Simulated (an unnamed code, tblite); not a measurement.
Cost and result up the ladder for In9Sb10H26⁺, a nanocrystal cut from wurtzite InSb (hydrogen-capped) (45 atoms). The state is a singlet with charge 1. Geometry: r2SCAN-D4/def2-SVP.

| atom | x (Å) | y (Å) | z (Å) |
| --- | --- | --- | --- |
| Sb1 | 3.835 | 2.692 | -1.327 |
| In2 | 2.451 | 5.314 | -1.026 |
| Sb3 | 3.900 | -2.132 | -1.467 |
| In4 | 3.882 | -4.671 | 0.005 |
| In5 | 2.379 | 0.266 | -1.209 |
| Sb6 | 1.048 | 0.270 | 1.294 |
| Sb7 | -0.122 | 4.020 | -0.688 |
| In8 | -0.462 | 2.682 | 1.797 |
| Sb9 | 1.208 | -4.367 | 1.174 |
| In10 | -0.474 | -2.103 | 1.595 |
| Sb11 | -1.718 | -1.919 | 4.133 |
| Sb12 | -3.054 | 1.586 | 2.193 |
| In13 | -3.477 | 0.391 | 4.801 |
| Sb14 | 0.283 | 0.201 | -3.076 |
| In15 | -1.088 | 2.714 | -3.007 |
| In16 | -0.698 | -2.514 | -2.835 |
| Sb17 | -2.333 | -1.971 | -0.505 |
| Sb18 | -3.705 | 1.865 | -2.195 |
| In19 | -4.192 | 0.137 | 0.043 |
| H20 | 5.126 | 2.447 | -0.247 |
| H21 | 4.753 | 2.536 | -2.749 |
| H22 | 2.995 | 5.838 | 0.511 |
| H23 | 2.524 | 5.946 | -2.618 |
| H24 | 5.510 | -1.575 | -1.483 |
| H25 | 3.808 | -2.435 | -3.138 |
| H26 | 4.917 | -4.352 | 1.331 |
| H27 | 3.712 | -5.881 | -1.192 |
| H28 | 2.288 | 0.153 | 2.458 |
| H29 | -1.228 | 5.312 | -0.560 |
| H30 | 0.167 | 3.536 | 3.158 |
| H31 | 1.240 | -5.122 | 2.701 |
| H32 | 0.137 | -5.477 | 0.457 |
| H33 | -0.446 | -2.181 | 5.231 |
| H34 | -2.447 | -3.443 | 4.330 |
| H35 | -4.040 | 2.977 | 2.204 |
| H36 | -2.532 | 1.249 | 5.944 |
| H37 | -5.032 | -0.330 | 4.812 |
| H38 | 1.176 | 0.275 | -4.526 |
| H39 | -1.062 | 3.560 | -4.505 |
| H40 | 0.674 | -3.314 | -2.113 |
| H41 | -1.652 | -2.963 | -4.184 |
| H42 | -3.232 | -3.384 | -0.194 |
| H43 | -4.633 | 3.269 | -1.953 |
| H44 | -4.562 | 1.294 | -3.549 |
| H45 | -5.824 | -0.394 | 0.174 |

The unnamed code on 4 threads of AMD EPYC 7R13 on a shared host and a share (37 GiB) of an NVIDIA H100 80GB HBM3; xTB runs through tblite. Times are rough, summed over both states, and most runs start from the orbitals of an earlier one. PBE0-D4/def2-SVP serves as the yardstick here, not as an exact answer. The other state is a doublet.

In the def2 sets In, Sb take a core potential; there is no spin–orbit coupling. The xTB rows come from tblite. Single mean-field runs in def2-SVP are fitted with def2-universal-jkfit. HOMO above LUMO, or a gap near zero within one spin, warns that the state may not be the lowest or that an electron is smeared out.

Raw xTB energies of ions are shifted by several eV.

```json
{"level": "revPBE-D4/def2-SVP (with forces)", "functions": "624", "vertical IE (eV)": "9.38", "difference from PBE0-D4/def2-SVP (eV)": "-0.41", "remarks": "gap within one spin near zero (+2 doublet)"}
{"level": "PBE-D4/def2-SVP (with forces)", "functions": "624", "vertical IE (eV)": "9.37", "difference from PBE0-D4/def2-SVP (eV)": "-0.43", "remarks": "gap within one spin near zero (+2 doublet)"}
{"level": "GFN1-xTB", "functions": "223", "vertical IE (eV)": "12.93", "difference from PBE0-D4/def2-SVP (eV)": "3.14", "remarks": "–"}
{"level": "PBE0-D4/def2-SVP", "functions": "624", "vertical IE (eV)": "9.80", "difference from PBE0-D4/def2-SVP (eV)": "0.00", "remarks": "–"}
{"level": "GFN2-xTB", "functions": "197", "vertical IE (eV)": "13.70", "difference from PBE0-D4/def2-SVP (eV)": "3.91", "remarks": "–"}
```

Problem. Estimate how long each takes.

Solution. PBE-D4/def2-SVP (with forces) 14 s; revPBE-D4/def2-SVP (with forces) 15 s; PBE0-D4/def2-SVP 18 s. On shared hardware such times vary by a factor of up to 3.
